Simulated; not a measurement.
Reactions of C$_{2}$H$_{2}$OTe, SMILES `O=C=C[TeH]`.

Gas-phase electronic energies from the program, PBE0-D4/def2-TZVP geometries. CBS: MP2 limit from def2 TZ/QZ plus the TZ coupled-cluster correction, frozen cores. This one scheme is used for every species. Elements past krypton have def2 core potentials. For As, Ge, Te outer-core shells are correlated without core-valence functions, which leaves a few kJ/mol of doubt a bond. Scalar relativity is left out up to krypton. One conformer a species, not always the lowest.

(1) Order these by ΔE at CCSD(T)/CBS, lowest first. (Best estimate.)
A. `O=C=C[TeH]` + `C=[CH][GeH3]` → `C=[C]([GeH3])[TeH]` + `C=C=O`
B. `O=C=C[TeH]` + `N[AsH2]` → `N[AsH][TeH]` + `C=C=O`
C. `O=C=C[TeH]` + `Cl[SiH](Cl)Cl` → `Cl[Si](Cl)(Cl)[TeH]` + `C=C=O`
D. `O=C=C[TeH]` + H–F → `O=C=CF` + H₂Te
E. `O=C=C[TeH]` + H₂O → `O=C=CO` + H₂Te

Largest T1 diagnostic: 0.016, for `C=C=O`.

Results:

(1) B (-88.1 kJ/mol), C (-77.1 kJ/mol), A (-0.3 kJ/mol), E (+115.8 kJ/mol), D (+139.9 kJ/mol).

Wall-clock times of runs on species here: PBE0-D4/def2-TZVP vibrational analysis (12 runs), 0.8 s to 2.2 min each. They ran on 2 to 4 threads of various Arm Neoverse and Intel Xeon processors (where recorded). Some shared hosts; development build.
